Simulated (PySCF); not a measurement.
Two species compared at the same levels of theory.

First species: C₄H₉FOS.
Cartesian coordinates in Å at the PBE0-D3(BJ)/def2-SVP level; atoms count from 1:
```xyz
16
C4H9FOS angstrom
C     -2.3502   -0.1754    0.3855
C     -0.8703   -0.3269    0.1270
F     -0.5993    0.1225   -1.1602
C     -0.0052    0.4416    1.0996
S      1.7153   -0.2094    1.1600
C      2.3072    0.3898   -0.4450
O      1.5726   -1.7024    1.0278
H     -2.6477    0.8842    0.3693
H     -2.9188   -0.7074   -0.3906
H     -2.6186   -0.6025    1.3626
H     -0.5640   -1.3876    0.1753
H      0.0095    1.5208    0.8811
H     -0.3711    0.2948    2.1271
H      2.3665    1.4877   -0.4353
H      1.6385    0.0349   -1.2384
H      3.3108   -0.0416   -0.5594
```

Second species: SiHMe2F, C2H7FSi.
Structure used (PBE0-D3(BJ)/def2-SVP), in Å, numbered top down from 1:
```xyz
11
C2H7FSi angstrom
Si    -0.2683   -0.4838    0.4461
H     -0.2891   -0.5491    1.9378
C      1.4794   -0.5588   -0.1969
H      1.9751   -1.4953    0.1005
H      2.0713    0.2815    0.2000
H      1.4950   -0.4964   -1.2964
C     -1.1818    1.0189   -0.1706
H     -2.2258    1.0179    0.1778
H     -1.1891    1.0456   -1.2716
H     -0.7035    1.9433    0.1900
F     -1.0650   -1.8093   -0.0858
```

Levels: B3LYP/def2-SVPD for dipole moment, HOMO energy, LUMO energy, HOMO–LUMO gap, static isotropic polarisability and electronic spatial extent ⟨r²⟩ about the centre of nuclear charge; TDDFT B3LYP/def2-SVPD for lowest singlet excitation; TDA B3LYP/def2-SVPD for lowest triplet excitation (Tamm–Dancoff); ΔSCF B3LYP/def2-SVPD for vertical ionisation energy; PBE0-D3(BJ)/def2-SVP for rotational constant A and rotational constant C. Geometries: PBE0-D3(BJ)/def2-SVP. Each species is one conformer at its optimised geometry, gas phase, non-relativistic unless stated. Electronic properties by PySCF.

Dipoles, sizes and rotational constants follow the conformer. The torsions of the flexible species, by atom-mapped SMILES:
- `[CH3:1][C@@H:2]([F:3])[CH2:4][S@:5]([CH3:6])=[O:7]`: C1–C2–C4–S5 160°, C2–C4–S5–C6 73°

Values for the first species:

| Quantity | Value |
| --- | --- |
| Dipole moment | 3.47 D |
| HOMO energy | -6.57 eV |
| LUMO energy | 0.18 eV |
| HOMO–LUMO gap | 6.75 eV |
| Lowest singlet excitation | 5.69 eV |
| Lowest triplet excitation (Tamm–Dancoff) | 5.04 eV |
| Static isotropic polarisability | 77.3 au |
| Vertical ionisation energy | 8.86 eV |
| Electronic spatial extent ⟨r²⟩ about the centre of nuclear charge | 1023 bohr² |
| Rotational constant A | 3.631 GHz |
| Rotational constant C | 1.248 GHz |

(1) Estimate the same properties for the second species, and the change in each.

Results:

(1) 
| property | first | second | second less first |
| --- | --- | --- | --- |
| dipole moment | 3.47 D | 2.03 D | -1.44 D |
| HOMO energy | -6.57 eV | -8.72 eV | -2.15 eV |
| LUMO energy | 0.18 eV | 0.30 eV | +0.12 eV |
| HOMO–LUMO gap | 6.75 eV | 9.02 eV | +2.27 eV |
| lowest singlet excitation | 5.69 eV | 8.08 eV | +2.39 eV |
| lowest triplet excitation (Tamm–Dancoff) | 5.04 eV | 7.88 eV | +2.84 eV |
| static isotropic polarisability | 77.3 au | 51.9 au | -25.4 au |
| vertical ionisation energy | 8.86 eV | 11.07 eV | +2.21 eV |
| electronic spatial extent ⟨r²⟩ about the centre of nuclear charge | 1023 bohr² | 429 bohr² | -594 bohr² |
| rotational constant A | 3.631 GHz | 6.050 GHz | +2.419 GHz |
| rotational constant C | 1.248 GHz | 3.368 GHz | +2.120 GHz |

On the first: S1 lies 1.06 eV below the HOMO–LUMO gap. No computed singlet falls in the visible range (750 to 380 nm, 1.65 to 3.26 eV); S1 lies 2.43 eV above its blue end.

On the second: The vertical singlet–triplet gap S1 − T1 is 0.20 eV (TDDFT singlet less Tamm–Dancoff triplet; S1: HOMO→LUMO, weight 0.99; T1: HOMO−1→LUMO+1, weight 0.95).

Wall-clock times with 11 to 16 atoms in the input: PBE0-D3(BJ)/def2-SVP geometry optimisation (2 runs), 24 s to 2 min each; TDDFT B3LYP/def2-SVPD (2 runs), 87 s to 4.9 min each. They ran on one thread of AMD EPYC (where recorded). Each time covers all that its run computed. Some hosts were shared with other jobs.
